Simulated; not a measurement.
`[SH][Ga]([Cl])[Cl]` + `O=C/C=C\O` → `[Cl][Ga-]1([Cl])[O]C=CC=[O+]1` + H₂S at 400 K and 1 bar (ligand exchange at a Ga–S bond).

Program: an electronic-structure code. Geometries: PBE0-D4/def2-TZVP. ΔE: electronic, gas phase. CCSD(T)/CBS is the MP2 limit (def2-TZVPP, def2-QZVPP) plus CCSD(T) − MP2 in def2-TZVPP, frozen cores. This one scheme is used for every species. For Ga outer-core shells are correlated without core-valence functions, which leaves a few kJ/mol of doubt a bond. Scalar relativity is left out up to krypton. One conformer a species, not always the lowest.

| species | CCSD(T)/CBS energy (Eh) | H − E (kJ/mol) | S (J/(mol·K)) |
| --- | --- | --- | --- |
| `[SH][Ga]([Cl])[Cl]` | -3242.02309 | 60.2 | 376.0 |
| `O=C/C=C\O` | -266.88308 | 200.8 | 313.0 |
| `[Cl][Ga-]1([Cl])[O]C=CC=[O+]1` | -3109.96110 | 201.8 | 445.4 |
| H₂S | -398.97279 | 53.4 | 215.9 |

H − E and S are ideal-gas, rigid-rotor, harmonic terms from PBE0-D4/def2-TZVP, for one conformer and one mirror image of each species. 1 Eh = 2625.50 kJ/mol, R = 8.31446 J/(mol·K).

By hand: ΔE, ΔH, ΔS and ΔG.

ΔE = (-3109.96110) + (-398.97279) − (-3242.02309) − (-266.88308) = -0.02772 Eh = -72.8 kJ/mol. Δ(H − E) = 201.8 + 53.4 − 60.2 − 200.8 = -5.8, so ΔH = -78.6 kJ/mol. ΔS = 445.4 + 215.9 − 376.0 − 313.0 = -27.7 J/(mol·K). ΔG = -78.6 − 400 × (-27.7)/1000 = -67.5 kJ/mol.

By hand: the equilibrium constant, and the temperature at which ΔG would vanish if ΔH and ΔS stayed fixed.

log₁₀ K = −ΔG/(RT ln 10) = 8.8. ΔG = 0 at ΔH/ΔS = 2838 K, far beyond where these terms or the molecules hold.

ΔH outweighs TΔS. A doubt of 5 kJ/mol in ΔE shifts log₁₀ K by 0.7 here. Other conformers and mirror images would add mixing entropy, several J/(mol·K) or more a flexible species. Modes under 60 cm⁻¹, often nearly free rotors, make the harmonic entropy too high. These are equilibria of isolated gas molecules and say nothing of rates. Largest T1 diagnostic: 0.018 (customary marks: 0.02 for closed shells, 0.045 for open ones).

Wall times of runs on species here (3 to 11 atoms): PBE0-D4/def2-TZVPP single point (4 runs), 0.25 to 5.5 s each on 2 to 3 threads, plus one NVIDIA H100 GPU for one of the runs; MP2/def2-QZVPP single point (3 runs), 12 to 22 s each on 2 to 3 threads, plus one NVIDIA H100 GPU for one of the runs; PBE0-D4/def2-TZVP relaxation (4 runs), 0.6 to 35 s each on 2 to 3 threads, plus one NVIDIA H100 GPU for one of the runs; PBE0-D4/def2-TZVP vibrational analysis (4 runs), 2.9 s to 3 min each on 2 to 3 threads, plus one NVIDIA H100 GPU for one of the runs. The processor wasn't recorded. Some GPUs were shared, and the program was a development build.
